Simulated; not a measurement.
Results of a calculation; reference values are marked as such.
Species: neutral copernicium. Configuration: [Rn] 5f14 6d10 7s2 (a chosen configuration; the ground configuration is not known).

Code: a radial shooting solver on a logarithmic mesh with Libxc functionals. Model: scalar-relativistic Kohn-Sham, PBE, spin-polarised, spherical densities, point nucleus.

Energy parts (hartree):
total: -47070.1458
kinetic: 63574.9667
electron-nucleus: -126689.7221
Hartree: 16729.6450
exchange-correlation: -685.0353

Orbitals (lengths in bohr, moments of r in powers of bohr; r(90%) holds 90 % of the orbital's charge):
\begin{tabular}{lrrrrrr}
orbital & occ. & eigenvalue (hartree) & r(90%) & <r> & <r^4> & <1/r> \\ \hline
1s & 2 & -7121.978 & 0.0186 & 0.009712 & 6.052e-08 & 192.6 \\
2s & 2 & -1450.383 & 0.0648 & 0.04088 & 7.372e-06 & 45.24 \\
2p & 6 & -1079.650 & 0.0685 & 0.04156 & 9.218e-06 & 31.37 \\
3s & 2 & -388.1606 & 0.158 & 0.1070 & 0.0002642 & 16.00 \\
3p & 6 & -289.5129 & 0.176 & 0.1173 & 0.0004018 & 12.28 \\
3d & 10 & -231.6009 & 0.167 & 0.1083 & 0.0003248 & 11.04 \\
4s & 2 & -110.6294 & 0.327 & 0.2284 & 0.004945 & 6.961 \\
4p & 6 & -78.81904 & 0.371 & 0.2578 & 0.008213 & 5.580 \\
4d & 10 & -56.78687 & 0.392 & 0.2663 & 0.01001 & 4.989 \\
4f & 14 & -36.32961 & 0.384 & 0.2528 & 0.009103 & 4.628 \\
5s & 2 & -28.53253 & 0.634 & 0.4511 & 0.07168 & 3.286 \\
5p & 6 & -17.99066 & 0.742 & 0.5247 & 0.1340 & 2.657 \\
5d & 10 & -9.98065 & 0.852 & 0.5922 & 0.2304 & 2.268 \\
6s & 2 & -5.04958 & 1.30 & 0.9224 & 1.259 & 1.489 \\
5f & 14 & -2.65921 & 1.07 & 0.7096 & 0.5753 & 1.828 \\
6p & 6 & -2.24233 & 1.67 & 1.167 & 3.399 & 1.128 \\
7s & 2 & -0.34701 & 3.60 & 2.440 & 73.84 & 0.5231 \\
6d & 10 & -0.29458 & 2.69 & 1.754 & 24.55 & 0.7437 \\
\end{tabular}

The highest occupied level is 6d at -8.016 eV. The density falls to 0.001 e/bohr^3 at r = 4.29 bohr. Summed over all electrons, <r^2> = 77.98 bohr^2, which gives a Langevin (diamagnetic) susceptibility term of -61.8 x 10^-6 cm^3/mol.

Run time: the run behind this took 0.64 s (wall time) on one thread (processor not recorded).
